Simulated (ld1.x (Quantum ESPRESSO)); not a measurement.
# Before and after: TM potential for astatine (At)

| Property | Result |
| --- | --- |
| Element | At |
| Generator | ld1.x (Quantum ESPRESSO) 7.5 |
| Type | norm-conserving Troullier–Martins (Kleinman–Bylander form) |
| Functional | PBE |
| Relativity | scalar-relativistic |
| Frozen core | [Xe] 4f14 5d10 |
| Valence charge | 7 |
| Reference configuration | 6s2 6p5 |
| Partial waves | 6s (bound): rc 1.35 bohr; 6p (bound): rc 1.95 bohr; 6d channel at -0.05 Ry: rc 1.70 bohr |
| Local potential | all-electron potential smoothed inside 1.25 bohr (lloc = -1) |
| Core correction | none |

All-electron outer shells of the reference configuration (PBE, scalar-relativistic, ld1.x):

| shell | level (eV) | outermost node (bohr) | outermost maximum (bohr) |
| --- | --- | --- | --- |
| 5p | -116.83 | 0.46 | 0.82 |
| 5d | -39.62 | 0.49 | 0.97 |
| 6s | -19.37 | 0.93 | 1.70 |
| 6p | -6.67 | 1.07 | 2.19 |

Change: local potential the d channel.

Cutoffs: the cutoffs (Ry, on a coarse ladder) from which the occupation-weighted sum of valence levels, in a spherical-Bessel basis at the reference potential, stays within 10 and 1 mRy of its value at 400 Ry; they do not see the model core or the augmentation charge, which bear on the density cutoff. Errors are all-electron minus pseudo energies relative to the spin-unpolarised reference configuration.

How do hardness, ghosts and transferability respond?

The potential gets neither clearly harder nor softer (100 Ry and 200 Ry → 110 Ry and 200 Ry); the bound ghosts move from d, p, s to p, s; of the 7 tests that both files solve, the error grows in 3 and shrinks in 1 by more than 15 % and 0.3 meV (median size 7.0 → 8.4 meV); the range in which the s phases agree widens (upper end 2.8 → 4.9). In the separable form a ghost depends on how the local part lies against the semilocal potential of the channel, so the choice of the local part can create or remove one.

```csv
quantity,base,changed
"cutoff, loose",100 Ry,110 Ry
"cutoff, tight",200 Ry,200 Ry
loose cutoff by channel (10 mRy a level),"s 45 Ry, p 21 Ry","s 60 Ry, p 12 Ry"
bound ghosts,"s, d, p","s, p"
"error for 6s2 6p4, meV [ΔE 10.48 eV]",-7.0,-8.4
"error for 6s2 6p3, meV [ΔE 29.19 eV]",-27,-34
"error for 6s2 6p2, meV [ΔE 56.81 eV]",-64,-81
"error for 6s2 6p5.3, meV [ΔE -1.68 eV]",+0.7,+0.7
"error for 6s2 6p4.5, meV [ΔE 4.27 eV]",-2.4,-2.7
"error for 6s1 6p6, meV [ΔE 12.87 eV]",+13,+9.0
"error for 6s1 6p5, meV [ΔE 24.02 eV]",+5.5,-5.5
s: phases at 2.15 bohr within 0.05 rad from the reference energy up to (Ry; the scan ends near 5),2.8,4.9
p: phases at 2.15 bohr within 0.05 rad from the reference energy up to (Ry; the scan ends near 5),4.0,to the end of the scan
d: phases at 2.15 bohr within 0.05 rad from the reference energy up to (Ry; the scan ends near 5),1.2,0.5
```

 A true bound ghost makes a file unfit for plane-wave use even where its test errors are small: the radial tests pick states by their node count and pass the ghost by.

Two timed runs behind this needed 1.4 s of wall time each, on one thread (processor not recorded).
